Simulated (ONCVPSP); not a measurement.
## Cutoff test, Th (Z = 90), ONCV

thorium, optimised norm-conserving Vanderbilt (ONCV), made with ONCVPSP 4.0.1 (BLYP, fully relativistic). Core [Xe] 4f14 5d10, reference 6s2 6p6 6d2 7s2. Waves: 6s+7s: rc 2.45 bohr, ncon 4, nbas 8, qcut 4 1/bohr, 2 projectors; 6p: rc 3.25 bohr, ncon 3, nbas 6, qcut 5.4 1/bohr, 2 projectors, debl 2.9 Ha; 6d: rc 4.00 bohr, ncon 4, nbas 8, qcut 3.5 1/bohr, 1 projector; f scattering state at 0.24 Ha: rc 3.95 bohr, ncon 4, nbas 9, qcut 3.1 1/bohr, 2 projectors, debl 0.5 Ha. Local part: polynomial inside 2.05 bohr (lpopt 5, dvloc0 6 Ha). Core correction: Teter function, fcfact 5, rcfact 1.1.

Open shells are filled in proportion to 2j + 1.

In the f channel the program set the typed energies aside and used -0.117, 0.383 Ha (j = l + 1/2; the other j can differ).

Problem. For each optimised wave give the share of its norm inside rc, the residual kinetic energy above qcut (Ha) and the cutoffs (Ha) for errors of 10, 1, 0.1 and 0.01 mHa per electron.

Solution.

```tsv
wave	norm inside rc	residual KE	10 mHa	1 mHa	0.1 mHa	0.01 mHa
6s	0.955	2.0e-04	4.6	6.7	12.4	29.6
7s	0.085	2.4e-04	2.9	6.7	11.0	33.0
6p j=3/2	0.960	1.2e-08	3.1	4.0	6.5	8.6
p projector 2 j=3/2	0.200	2.8e-07	4.5	9.4	11.6	13.1
6p j=1/2	0.986	2.0e-09	4.3	5.7	6.8	7.9
p projector 2 j=1/2	0.211	3.2e-07	4.8	5.8	11.1	13.0
6d j=5/2	0.761	1.1e-06	2.9	3.9	4.8	5.5
6d j=3/2	0.804	1.9e-06	3.1	4.1	4.9	5.6
f projector 1 j=7/2	0.980	1.0e-02	5.4	19.2	23.7	34.2
f projector 2 j=7/2	0.185	1.9e-02	5.5	21.0	27.6	33.4
f projector 1 j=5/2	0.984	1.1e-02	5.4	19.4	23.8	34.4
f projector 2 j=5/2	0.189	2.1e-02	5.6	21.7	27.8	33.7
```

The occupied waves need 6.7 Ha and 12 Ha for 1 and 0.1 mHa. The cutoffs count occupied waves only; projector 2 of the f channel, the hardest unoccupied one, needs 22 Ha at the loose tolerance.

The ONCVPSP run behind this took 9.9 s (wall time) on one thread (processor not recorded).
